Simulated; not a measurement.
Minus the highest occupied eigenvalue as an estimate of the ionisation energy, Nd20+ to Nd39+. The LB94 potential has the -1/r tail that LDA and GGA lack but no energy functional. Calculated with a radial shooting solver on a logarithmic mesh with Libxc functionals: Dirac Kohn-Sham, LB94 model potential, spin-unpolarised, spherical densities, finite nucleus; open shells fill j = l - 1/2 first; Fermi nuclear charge, rms radius 4.9123 fm.

species	configuration	HOMO	-e(HOMO) (eV)	<r> (bohr)	IE, NIST (eV)	kind
Nd20+	[Kr] 4d4	4d3/2	601.56	0.613	602	theory
Nd21+	[Kr] 4d3	4d3/2	638.91	0.605	638	theory
Nd22+	[Kr] 4d2	4d3/2	676.94	0.598	678	theory
Nd23+	[Kr] 4d1	4d3/2	715.66	0.590	714	theory
Nd24+	[Kr]	4p3/2	860.00	0.582	859	theory
Nd25+	[Ar] 3d10 4s2 4p5	4p3/2	900.05	0.576	896	theory
Nd26+	[Ar] 3d10 4s2 4p4	4p3/2	940.63	0.571	939	theory
Nd27+	[Ar] 3d10 4s2 4p3	4p3/2	981.73	0.566	978	theory
Nd28+	[Ar] 3d10 4s2 4p2	4p1/2	1055.9	0.543	1049	theory
Nd29+	[Ar] 3d10 4s2 4p1	4p1/2	1099.4	0.538	1092	theory
Nd30+	[Ar] 3d10 4s2	4s1/2	1207.0	0.533	1191	theory
Nd31+	[Ar] 3d10 4s1	4s1/2	1251.9	0.528	1238.4	semi-emp.
Nd32+	[Ar] 3d10	3d5/2	2119.9	0.236	2134	theory
Nd33+	[Ar] 3d9	3d5/2	2215.2	0.233	2224	theory
Nd34+	[Ar] 3d8	3d5/2	2312.0	0.231	2321	theory
Nd35+	[Ar] 3d7	3d5/2	2410.4	0.228	2425	theory
Nd36+	[Ar] 3d6	3d5/2	2510.4	0.226	2525	theory
Nd37+	[Ar] 3d5	3d5/2	2611.8	0.224	2627	theory
Nd38+	[Ar] 3d4	3d3/2	2742.9	0.218	2758	theory
Nd39+	[Ar] 3d3	3d3/2	2848.6	0.216	2861	theory

Reference values: NIST Atomic Spectra Database (exp. = measured, semi-emp. = semi-empirical, theory = theoretical value adopted there). Spin polarisation and multiplet splitting are left out.

Beside tabulated values, note that spin-unpolarised runs miss the spin-polarisation part of the exchange energy of open shells.

Run times: 20 timed runs behind this needed 0.1 to 0.25 s of wall time each (median 0.13 s), on one thread (processor not recorded).
